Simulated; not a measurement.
All-electron atom: Ra3+ in [Hg] 6p4 7s1 (not the ground configuration). Calculated with a radial shooting solver on a logarithmic mesh with Libxc functionals: Dirac Kohn-Sham, PBE, spin-unpolarised, spherical densities, finite nucleus; open shells fill j = l - 1/2 first; Fermi nuclear charge, rms radius 5.7211 fm.

Normalised radial functions P(r) = r R(r) (large component), r in bohr:

r,5d5/2,7s1/2
0.0007808,0.0000,0.0218
0.001067,0.0000,0.0269
0.001457,0.0000,0.0327
0.001991,0.0001,0.0392
0.002742,0.0002,0.0459
0.003745,0.0005,0.0517
0.005117,0.0012,0.0550
0.006991,0.0027,0.0537
0.00955,0.0063,0.0444
0.01305,0.0142,0.0242
0.01782,0.0310,-0.0079
0.02435,0.0643,-0.0470
0.03327,0.1245,-0.0784
0.04581,0.2226,-0.0769
0.06259,0.3422,-0.0221
0.0855,0.4286,0.0683
0.1168,0.3709,0.1180
0.1596,0.0728,0.0429
0.218,-0.3786,-0.1148
0.2978,-0.6242,-0.1502
0.4069,-0.3076,0.0463
0.5559,0.4526,0.2358
0.7655,1.0756,0.0903
1.046,1.0792,-0.2624
1.429,0.6573,-0.3442
1.952,0.2492,0.0412
2.667,0.0541,0.5286
3.643,0.0058,0.6337
4.977,0.0002,0.3583
6.799,0.0000,0.0953
9.289,0.0000,0.0099

5d5/2: eigenvalue -94.833 eV, 2 radial nodes at r = 0.168, 0.467 bohr, <r> = 1.01 bohr, 90 % of the charge inside 1.47 bohr. 7s1/2: eigenvalue -21.343 eV, 6 radial nodes at r = 0.0167, 0.0679, 0.174, 0.385, 0.831, 1.90 bohr, <r> = 3.52 bohr, 90 % of the charge inside 4.92 bohr.

Time and hardware: the run behind this took 0.19 s on one thread (processor not recorded).
